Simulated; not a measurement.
All-electron atom: Am in [Rn] 5f(up 7, down 0) 7s2.

Calculated with a radial shooting solver on a logarithmic mesh with Libxc functionals: scalar-relativistic Kohn-Sham, r2SCAN, spin-polarised, spherical densities, finite nucleus; meta-GGA in the generalised Kohn-Sham scheme; Fermi nuclear charge, rms radius 5.9048 fm.

Energy parts (Ry):
total: -60739.9256
kinetic: 72328.8660
electron-nucleus: -154587.7878
Hartree: 22520.7407
exchange-correlation: -1001.7445

Orbitals (lengths in bohr, moments of r in powers of bohr; <r^-3> diverges for s and p1/2; r(max) is where P^2 peaks):
\begin{tabular}{lrrrrr}
orbital & occ. & eigenvalue (Ry) & <r^-3> & r(max) & <r^2> \\ \hline
1s down & 1 & -9226.819 & - & 0.007661 & 0.0002390 \\
1s up & 1 & -9226.819 & - & 0.007661 & 0.0002390 \\
2s down & 1 & -1749.383 & - & 0.04594 & 0.003553 \\
2s up & 1 & -1749.382 & - & 0.04594 & 0.003553 \\
2p down & 3 & -1437.244 & 54530 & 0.03961 & 0.003232 \\
2p up & 3 & -1437.244 & 54530 & 0.03961 & 0.003232 \\
3s up & 1 & -447.3359 & - & 0.1302 & 0.02273 \\
3s down & 1 & -447.2598 & - & 0.1302 & 0.02273 \\
3p up & 3 & -361.0598 & 13420 & 0.1338 & 0.02469 \\
3p down & 3 & -360.9800 & 13430 & 0.1338 & 0.02469 \\
3d up & 5 & -289.4858 & 1443 & 0.1097 & 0.02065 \\
3d down & 5 & -289.4255 & 1444 & 0.1096 & 0.02064 \\
4s up & 1 & -116.6545 & - & 0.2896 & 0.1042 \\
4s down & 1 & -116.6187 & - & 0.2896 & 0.1042 \\
4p up & 3 & -88.40534 & 3592 & 0.3107 & 0.1224 \\
4p down & 3 & -88.38252 & 3589 & 0.3108 & 0.1224 \\
4d up & 5 & -61.05420 & 354.8 & 0.3136 & 0.1332 \\
4d down & 5 & -61.02578 & 354.5 & 0.3137 & 0.1332 \\
4f up & 7 & -32.59609 & 80.22 & 0.2713 & 0.1302 \\
4f down & 7 & -32.53362 & 80.17 & 0.2715 & 0.1300 \\
5s up & 1 & -26.29359 & - & 0.5989 & 0.4427 \\
5s down & 1 & -26.07731 & - & 0.5971 & 0.4391 \\
5p up & 3 & -17.50330 & 862.0 & 0.6662 & 0.5644 \\
5p down & 3 & -17.19666 & 877.1 & 0.6636 & 0.5589 \\
5d up & 5 & -8.44850 & 70.60 & 0.7482 & 0.7765 \\
5d down & 5 & -8.06405 & 72.02 & 0.7447 & 0.7706 \\
6s up & 1 & -3.92925 & - & 1.268 & 2.147 \\
6s down & 1 & -3.59612 & - & 1.278 & 2.236 \\
6p up & 3 & -1.81968 & 136.4 & 1.523 & 3.368 \\
6p down & 3 & -1.59071 & 123.8 & 1.546 & 3.595 \\
7s up & 1 & -0.30291 & - & 3.442 & 18.43 \\
5f up & 7 & -0.29664 & 7.362 & 0.9559 & 2.208 \\
7s down & 1 & -0.26567 & - & 3.679 & 21.67 \\
\end{tabular}

The highest occupied level is 7s down at -3.615 eV. The density falls to 0.001 e/bohr^3 at r = 5.24 bohr. The electron density at the nucleus is 8.749e+06 e/bohr^3 (large components only). Summed over all electrons, <r^2> = 97.34 bohr^2, which gives a Langevin (diamagnetic) susceptibility term of -77.1 x 10^-6 cm^3/mol. The spin density at the nucleus is 21.8 e/bohr^3 (1s 0.2, 2s -1.3, 3s -30.3, 4s 39.0, 5s -128.2, 6s 110.0, 7s 32.3).

Time and hardware: the calculation behind this took 2.3 s of wall time on one thread (processor not recorded).
